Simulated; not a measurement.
All-electron atom: Mn2+ in [Ne] 3s2 3p5 3d5 4s1 (not the ground configuration). Method: scalar-relativistic Kohn-Sham, PBE, spin-polarised, spherical densities, finite nucleus; open shells are filled with parallel spins first; Fermi nuclear charge, rms radius 3.7057 fm; computed with a radial shooting solver on a logarithmic mesh with Libxc functionals.

Unscreened Slater integrals over Kohn-Sham orbitals (hartree). They are taken over the spin-up orbitals.

integral      value
F0(4s,4s)   0.37064
F0(4s,3d)   0.46260
G2(4s,3d)  0.056942
F0(4s,3p)   0.47174
G1(4s,3p)  0.034022
F0(4s,3s)   0.47414
G0(4s,3s)  0.024462
F0(3d,3d)   0.88463
F2(3d,3d)   0.41439
F4(3d,3d)   0.25884
F0(3d,3p)   0.94447
F2(3d,3p)   0.45053
G1(3d,3p)   0.55806
G3(3d,3p)   0.33961
F0(3d,3s)   0.96556
G2(3d,3s)   0.42580
F0(3p,3p)    1.0199
F2(3p,3p)   0.51191
F0(3p,3s)    1.0438
G1(3p,3s)   0.69305
F0(3s,3s)    1.0700

Derived for the open shells (J is the average intra-shell exchange parameter used in DFT+U). 3p: J = F2/5 = 0.1024 hartree. 3d: Racah B = F2/49 - 5 F4/441 = 0.005522 hartree, C = 35 F4/441 = 0.02054 hartree, C/B = 3.72, F4/F2 = 0.625, J = (F2 + F4)/14 = 0.04809 hartree.

The calculation behind this took 0.22 s (wall time) on one thread (processor not recorded).
